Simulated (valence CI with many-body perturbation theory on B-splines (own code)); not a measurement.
## Sensitivity of CI+MBPT for Lr80+

Computed by configuration interaction combined with many-body perturbation theory (CI+MBPT): five valence electrons over a frozen Dirac-Fock core [Ar], radial functions for each j: 6 s, 6 p, 5 d, 5 f, 1 g, with the one-electron correlation potential Σ1 (screened to all orders), the two-electron term Σ2, the three-electron term Σ3, Breit, model QED; selected single and double excitations, second order for the rest, scaled by the run's own slope (own B-spline code, finite nucleus).

No measured spectrum was set against this ion. As an estimate, large intervals hold to a few tenths of a per cent, small ones and those within an open d or f shell to about a per cent. The list stops below the first excitations out of the core. Only levels of the ground parity were solved; by the run's estimate the other parity begins above the list, which can be wrong where configurations are misplaced.

The reference run has the lowest level (3d3/2^4 3d5/2) J=5/2 and an ionisation energy of 10918.8 eV. Its largest variational space holds 9999 state functions.

Levels are named by their leading jj configuration (3d3/2^4 stands for four electrons in 3d with j = 3/2), which in mixed levels can hold well under half, so a name can repeat and another be missing. Letters in brackets count levels of one name in rising energy.

Changed runs:
A. selection threshold (hartree) 2e-08 → 1e-06; factor on the speed of light 1 → 10; QED terms on → off
B. highest l with Σ1, explicit Σ2 and valence Breit (higher l get mean screening factors) 3 → 0; Davidson tolerance 2e-05 → 0.001
C. scale of Σ1 1 → 0
D. factor on the speed of light 1 → 0.9 (bad on purpose)

Excitation energies of the reference run in cm⁻¹, and shifts in cm⁻¹:

```
                      Level  Reference       B      C        D
(3d3/2^3 3d5/2^2) J=5/2 [a]    2568880  -18002  -6189  +671118
   (3d3/2^3 3d5/2^2) J=11/2    2683710  +38141  -6174         
(3d3/2^3 3d5/2^2) J=7/2 [a]    2690500   +2797  -6194         
(3d3/2^3 3d5/2^2) J=3/2 [a]    2730910  -18968  -6221         
    (3d3/2^3 3d5/2^2) J=9/2    2773690  +18491  -6213         
(3d3/2^3 3d5/2^2) J=5/2 [b]    2836210   +5043  -6241         
(3d3/2^3 3d5/2^2) J=7/2 [b]    2883230   +6835  -6245         
    (3d3/2^3 3d5/2^2) J=1/2    2919430  -10448  -6299         
(3d3/2^3 3d5/2^2) J=3/2 [b]    3146110  -18598  -6355         
     Ionisation energy (eV)    10918.8    +4.4   -2.1    -11.5
```

A blank means that the level has no clear partner in that run.

Run A ends with another lowest level, (3d3/2^2 3d5/2^3) J=5/2, and an ionisation energy of 10966.6 eV.

Timing: 5 timed runs behind this needed 16 to 38 s of wall time each (median 33 s), on one thread of Arm Neoverse N1. The hosts were shared, so the times are rough.
